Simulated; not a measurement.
All-electron atom: Fe XVII in [Ne]. Calculated with a radial shooting solver on a logarithmic mesh with Libxc functionals: non-relativistic Kohn-Sham, PBE, spin-polarised, spherical densities, point nucleus.

Radial electron density D(r) = 4 pi r^2 rho(r):

r (bohr),D(r) (e/bohr)
0.003761,1.727
0.004207,2.111
0.004705,2.573
0.005263,3.127
0.005886,3.788
0.006584,4.570
0.007364,5.490
0.008237,6.564
0.00914,7.712
0.01022,9.121
0.01143,10.72
0.01279,12.50
0.01431,14.46
0.016,16.57
0.0179,18.80
0.02002,21.09
0.02239,23.36
0.02484,25.37
0.02779,27.33
0.03108,28.95
0.03477,30.12
0.03889,30.74
0.04349,30.75
0.04865,30.16
0.05441,29.03
0.06086,27.52
0.06753,26.00
0.07554,24.51
0.08449,23.48
0.0945,23.17
0.1057,23.75
0.1182,25.19
0.1322,27.27
0.1479,29.56
0.1654,31.49
0.1836,32.46
0.2053,32.17
0.2297,30.28
0.2569,26.86
0.2873,22.29
0.3214,17.19
0.3595,12.22
0.4021,7.946
0.4497,4.679
0.499,2.595
0.5582,1.223
0.6243,0.5036
0.6983,0.1781
0.781,0.05319
0.8736,0.01315
0.9771,0.002636
1.093,0.0004179

D(r) has 2 maxima, at r = 0.0411, 0.190 bohr, and minima at 0.0930 bohr, inside which lie 2.15 electrons.

The run behind this took 0.11 s on one thread of Arm Neoverse N1. The host was shared with other jobs, which can slow a run.
